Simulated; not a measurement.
Start from `[BH2][In]([CH3])[SiH3]` and change one atom or group to get `[CH3][In]([CH3])[SiH3]`.

PBE0-D4/def2-TZVP geometries, multiplicity 1.

Elements past krypton have def2 core potentials.

| property | `[BH2][In]([CH3])[SiH3]` |
| --- | --- |
| HOMO–LUMO gap (B3LYP/def2-TZVPP) / eV | 4.11 |
| size of the dipole moment (B3LYP/def2-TZVPP) / D | 1.17 |
| LUMO energy (ωB97M-V/def2-TZVPP) / eV | -0.41 |
| LUMO energy (PBE/def2-TZVPP) / eV | -3.16 |
| HOMO–LUMO gap (PBE/def2-TZVPP) / eV | 2.59 |
| HOMO–LUMO gap (ωB97M-V/def2-TZVPP) / eV | 8.28 |

Task: Give the same properties after the change, and the shifts. (An estimate is asked.)

Result: the program gave:
| property | `[CH3][In]([CH3])[SiH3]` | shift |
| --- | --- | --- |
| HOMO–LUMO gap (B3LYP/def2-TZVPP) / eV | 4.86 | 0.75 |
| size of the dipole moment (B3LYP/def2-TZVPP) / D | 1.03 | -0.14 |
| LUMO energy (ωB97M-V/def2-TZVPP) / eV | -0.06 | 0.35 |
| LUMO energy (PBE/def2-TZVPP) / eV | -2.27 | 0.89 |
| HOMO–LUMO gap (PBE/def2-TZVPP) / eV | 3.58 | 0.99 |
| HOMO–LUMO gap (ωB97M-V/def2-TZVPP) / eV | 8.80 | 0.52 |

With PBE0 the HOMO falls by 0.14 eV and the LUMO rises by 0.69 eV, so the gap widens by about 0.83 eV. PBE moves the HOMO by -0.10 eV and ωB97M-V by -0.18 eV. Dipoles are sizes alone; their direction can turn.

B3LYP here is the variant with VWN-RPA as its local correlation; programs differ in this.

Wall times of runs on species here (12 to 13 atoms): PBE0-D4/def2-TZVPP single point (2 runs), 1.7 to 2.2 s each; B97M-V/def2-TZVPP single point (2 runs), 4.3 to 5.5 s each; PBE0-D4/def2-TZVP relaxation (2 runs), 11 to 32 s each; PBE0-D4/def2-TZVP vibrational analysis (2 runs), 1.7 to 2.2 min each. They ran on 4 threads of AMD EPYC 9R45 or Intel Xeon Platinum 8488C. The hosts were shared with other jobs. The program was a development build.
